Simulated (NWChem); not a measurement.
System: AlH$_{5}$O$_{2}$; SMILES of its parts O.[AlH2][OH]

```xyz
8

Al     0.7334     0.2753     0.0023
H      1.4630     0.0786    -1.4046
H      1.5583     0.4261     1.3559
O     -0.8687     1.0105    -0.0453
H     -1.1421     1.8168     0.3931
O     -0.3664    -1.4015     0.0819
H     -1.1714    -0.8308     0.0520
H     -0.3616    -1.9407    -0.7197
```
Atoms are numbered in this order, from 1.

Computed with NWChem. Pople sets run with spherical d functions. Medium grid unless said otherwise, to which SCAN and Minnesota functionals are sensitive. Coordinates come from a PBE0/def2-SVP optimisation. Hybrids' shares of exact exchange are those that their runs print; pure functionals count as 0. The functionals differ in more than this share.

| row | share of exact exchange | highest occupied level (eV) |
|---|---|---|
| PBE/6-31G* | 0.00 | -5.89 |
| LDA (Slater exchange, VWN5)/6-31G* | 0.00 | -5.92 |
| B3LYP/6-31G* | 0.20 | -7.09 |
| MN15/6-31G* | 0.44 | -7.94 |
| BHandHLYP/6-31G* | 0.50 | -8.62 |
| M06-2X/6-31G* | 0.54 | withheld |

Q: Fit a straight line of the last column on the one before it, predict the withheld value, and compare with the run.

A: 
1. Means of the 5 shown rows: x = 0.228, y = -7.092. Slope Σ(x − x̄)(y − ȳ)/Σ(x − x̄)² = -1.137/0.2237 = -5.082; intercept -5.933.
2. The shown rows scatter about the line by 0.138 (root mean square); the largest residual is +0.23, at MN15/6-31G*.
3. At x = 0.54 (M06-2X/6-31G*; beyond the shown range) the line gives -8.68.
4. The run gives -8.54, +0.14 from the line, 1.0 times the scatter.
